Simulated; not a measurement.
Polarisability of neutral bohrium, [Rn] 5f14 6d5 7s2, at imaginary frequency. All-electron calculation, scalar-relativistic Kohn-Sham, LDA (Slater exchange, VWN5 correlation), spin-unpolarised, spherical densities, finite nucleus; Fermi nuclear charge, rms radius 5.97 fm (estimated from 0.836 A^(1/3) + 0.57 fm). Program: a radial shooting solver on a logarithmic mesh with Libxc functionals. Response by self-consistent Sternheimer equations with the Hartree and adiabatic LDA kernel, the relativistic mass of each level held fixed and spin-orbit coupling left out.

w (hartree)  alpha1(iw) (bohr^3)
0.00266                    53.72
0.0143                     53.53
0.0360                     52.48
0.0697                     49.56
0.118                      44.10
0.186                      36.56
0.280                      28.18
0.413                      20.30
0.605                      13.78
0.892                      8.860
1.35                       5.371
2.12                       3.012
3.59                       1.494
6.94                      0.5827
17.5                      0.1319

Static values: alpha1 = 53.73 bohr^3 (7.962 angstrom^3; uncoupled 114.4). C6 = 684.6, triple-dipole C9 = 24870 atomic units. One-pole (London) frequency 4 C6 / (3 alpha1^2) = 0.316 hartree, against 0.171 for minus the highest occupied eigenvalue. Recommended static value: 38 bohr^3 (Schwerdtfeger and Nagle, 2023 table).

Beside tabulated values, note that spin-unpolarised runs miss the spin-polarisation part of the exchange energy of open shells.

The run behind this needed 1.2 s on one thread (processor not recorded).
